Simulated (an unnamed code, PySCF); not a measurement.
CH6ClFOSi2, SMILES C[Si@@](O)(Cl)[SiH2]F. Atoms are numbered in the order given.

```xyz
12

C      2.3392    -0.1932    -0.3028
Si     0.5822     0.1641     0.2356
O      0.4731     0.5391     1.8530
Cl    -0.0879     1.7849    -0.9144
Si    -0.8936    -1.6160    -0.1332
F     -2.4146    -1.1323     0.2144
H      2.7642    -1.0252     0.2819
H      2.9772     0.6942    -0.1578
H      2.3726    -0.4598    -1.3712
H      0.8856     1.3563     2.1604
H     -0.5724    -2.7947     0.7211
H     -0.8493    -2.0233    -1.5667
```

Geometry: B3LYP-D3(BJ)/def2-SVP. The structure was generated by enumeration; whether it is a known compound was not checked. The values are those of a single conformer.

Two levels are set side by side: PBE-D3(BJ)/def2-SVP (unnamed code) and B3LYP-D3(BJ)/def2-SVP (unnamed code). Each level has its own optimised geometry; the coordinates shown are those of the second. Frequencies come from the Hessian of PySCF at each geometry. Differences are taken from unrounded values.

| quantity | B3LYP-D3(BJ) |
|---|---|
| mean bond length (Å) | 1.533 |
| bond C1–Si2 (Å) | 1.872 |
| bond Si2–O3 (Å) | 1.664 |
| bond Si2–Cl4 (Å) | 2.097 |
| bond Si2–Si5 (Å) | 2.342 |
| bond Si5–F6 (Å) | 1.633 |
| bond C1–H7 (Å) | 1.102 |
| bond C1–H8 (Å) | 1.102 |
| bond C1–H9 (Å) | 1.102 |
| bond O3–H10 (Å) | 0.966 |
| bond Si5–H11 (Å) | 1.491 |
| bond Si5–H12 (Å) | 1.491 |
| highest harmonic wavenumber (cm⁻¹) | 3854 |
| mean harmonic wavenumber (cm⁻¹) | 1071 |
| zero-point energy (kcal/mol) | 45.93 |

Question: What does PBE-D3(BJ) give, and how far is it from B3LYP-D3(BJ)? (An estimate is asked for; the answer gives what the named calculation found.)

Answer: 
```json
[
 {"quantity": "mean bond length (Å)", "PBE-D3(BJ)": "1.542", "PBE-D3(BJ) minus B3LYP-D3(BJ)": "0.009"},
 {"quantity": "bond C1–Si2 (Å)", "PBE-D3(BJ)": "1.879", "PBE-D3(BJ) minus B3LYP-D3(BJ)": "0.007"},
 {"quantity": "bond Si2–O3 (Å)", "PBE-D3(BJ)": "1.678", "PBE-D3(BJ) minus B3LYP-D3(BJ)": "0.014"},
 {"quantity": "bond Si2–Cl4 (Å)", "PBE-D3(BJ)": "2.102", "PBE-D3(BJ) minus B3LYP-D3(BJ)": "0.005"},
 {"quantity": "bond Si2–Si5 (Å)", "PBE-D3(BJ)": "2.349", "PBE-D3(BJ) minus B3LYP-D3(BJ)": "0.007"},
 {"quantity": "bond Si5–F6 (Å)", "PBE-D3(BJ)": "1.645", "PBE-D3(BJ) minus B3LYP-D3(BJ)": "0.011"},
 {"quantity": "bond C1–H7 (Å)", "PBE-D3(BJ)": "1.109", "PBE-D3(BJ) minus B3LYP-D3(BJ)": "0.007"},
 {"quantity": "bond C1–H8 (Å)", "PBE-D3(BJ)": "1.110", "PBE-D3(BJ) minus B3LYP-D3(BJ)": "0.007"},
 {"quantity": "bond C1–H9 (Å)", "PBE-D3(BJ)": "1.109", "PBE-D3(BJ) minus B3LYP-D3(BJ)": "0.007"},
 {"quantity": "bond O3–H10 (Å)", "PBE-D3(BJ)": "0.974", "PBE-D3(BJ) minus B3LYP-D3(BJ)": "0.009"},
 {"quantity": "bond Si5–H11 (Å)", "PBE-D3(BJ)": "1.505", "PBE-D3(BJ) minus B3LYP-D3(BJ)": "0.014"},
 {"quantity": "bond Si5–H12 (Å)", "PBE-D3(BJ)": "1.505", "PBE-D3(BJ) minus B3LYP-D3(BJ)": "0.014"},
 {"quantity": "highest harmonic wavenumber (cm⁻¹)", "PBE-D3(BJ)": "3741", "PBE-D3(BJ) minus B3LYP-D3(BJ)": "-113"},
 {"quantity": "mean harmonic wavenumber (cm⁻¹)", "PBE-D3(BJ)": "1041", "PBE-D3(BJ) minus B3LYP-D3(BJ)": "-30"},
 {"quantity": "zero-point energy (kcal/mol)", "PBE-D3(BJ)": "44.66", "PBE-D3(BJ) minus B3LYP-D3(BJ)": "-1.27"}
]
```

Exact exchange shortens and stiffens bonds; PBE has none. Differences between two approximate levels are no errors against the true value.
